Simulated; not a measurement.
All-electron atom: the manganese ion Mn+ in [Ne] 3s2 3p5 3d5 4s1 5s1 (not the ground configuration). Method: Dirac Kohn-Sham, exchange-only B88, spin-unpolarised, spherical densities, finite nucleus; open shells fill j = l - 1/2 first; Fermi nuclear charge, rms radius 3.7057 fm; computed with a radial shooting solver on a logarithmic mesh with Libxc functionals.

Normalised radial functions P(r) = r R(r) (large component), r in bohr:

```
   r/bohr * 3p1/2, o 3p3/2 (the largest magnitude, 1.14, reaches the edge; | marks zero, & curves that meet)
  0.00996                             &
  0.01328                             |&
  0.01786                             |&
  0.02382                             | &
  0.03203                             |  &
  0.04271                             |    &
  0.05697                             |      &
   0.0766                             |         &
   0.1022                             |           &
   0.1374                             |             &
   0.1832                             |            &
   0.2443                             |       &
   0.3285                           & |
   0.4381               &             |
   0.5844     &                       |
   0.7857  &                          |
    1.048       &                     |
    1.409                &            |
    1.879                       &     |
    2.506                           & |
     3.37                             &
    4.494                             &
    5.994                             &
    8.059                             &
    10.75                             &
    14.45                             &
    19.27                             &
```

3p1/2: eigenvalue -74.650 eV, 1 radial node at r = 0.310 bohr, <r> = 0.883 bohr, 90 % of the charge inside 1.36 bohr. 3p3/2: eigenvalue -73.333 eV, 1 radial node at r = 0.313 bohr, <r> = 0.892 bohr, 90 % of the charge inside 1.37 bohr.

The calculation behind this took 0.12 s on one thread (processor not recorded).
